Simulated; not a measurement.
Values are calculated unless marked as measured or tabulated.
Fe2+, 24 electrons, occupied as [Ne] 3s2 3p5.75 3d6.25 (fractional occupations, a model configuration).

Code: a radial shooting solver on a logarithmic mesh with Libxc functionals. Model: scalar-relativistic Kohn-Sham, BLYP, spin-polarised, spherical densities, finite nucleus; open shells are filled with parallel spins first; Fermi nuclear charge, rms radius 3.7377 fm.

Energy parts (eV):
part                      energy
total                 -34599.422
kinetic                35015.758
electron-nucleus      -82285.881
Hartree                14183.735
exchange-correlation   -1513.035

Orbitals (lengths in bohr, moments of r in powers of bohr; <r^-3> diverges for s and p1/2):
1s up: occ. 1; eigenvalue (eV) -7020.735; <r^2> 0.004595; <r^4> 0.00005429; <1/r> 25.98
1s down: occ. 1; eigenvalue (eV) -7020.621; <r^2> 0.004595; <r^4> 0.00005429; <1/r> 25.98
2s up: occ. 1; eigenvalue (eV) -838.8979; <r^2> 0.08427; <r^4> 0.01240; <1/r> 5.555
2s down: occ. 1; eigenvalue (eV) -837.0449; <r^2> 0.08401; <r^4> 0.01232; <1/r> 5.563
2p up: occ. 3; eigenvalue (eV) -717.7961; <r^2> 0.06826; <r^4> 0.009486; <1/r> 5.453; <r^-3> 480.9
2p down: occ. 3; eigenvalue (eV) -716.3189; <r^2> 0.06800; <r^4> 0.009402; <1/r> 5.460; <r^-3> 482.2
3s up: occ. 1; eigenvalue (eV) -114.2386; <r^2> 0.7567; <r^4> 0.9291; <1/r> 1.750
3s down: occ. 1; eigenvalue (eV) -109.7717; <r^2> 0.7644; <r^4> 0.9533; <1/r> 1.741
3p up: occ. 3; eigenvalue (eV) -80.3096; <r^2> 0.8613; <r^4> 1.300; <1/r> 1.611; <r^-3> 60.38
3p down: occ. 2.75; eigenvalue (eV) -75.9753; <r^2> 0.8771; <r^4> 1.362; <1/r> 1.598; <r^-3> 59.34
3d up: occ. 5; eigenvalue (eV) -27.3831; <r^2> 1.452; <r^4> 5.180; <1/r> 1.253; <r^-3> 5.214
3d down: occ. 1.25; eigenvalue (eV) -23.5812; <r^2> 1.652; <r^4> 7.068; <1/r> 1.209; <r^-3> 4.890
4s up: occ. 0; eigenvalue (eV) -20.8608; <r^2> 6.900; <r^4> 73.13; <1/r> 0.5303
4s down: occ. 0; eigenvalue (eV) -19.8392; <r^2> 7.356; <r^4> 83.15; <1/r> 0.5101
4p up: occ. 0; eigenvalue (eV) -14.7964; <r^2> 9.834; <r^4> 151.3; <1/r> 0.4405; <r^-3> 4.985
4p down: occ. 0; eigenvalue (eV) -14.1282; <r^2> 10.55; <r^4> 173.5; <1/r> 0.4221; <r^-3> 4.452

The highest occupied level is 3d down at -23.581 eV. The spin density at the nucleus is -0.863 e/bohr^3 (1s -0.171, 2s -1.820, 3s 1.127).

The calculation behind this took 0.21 s on one thread (processor not recorded).
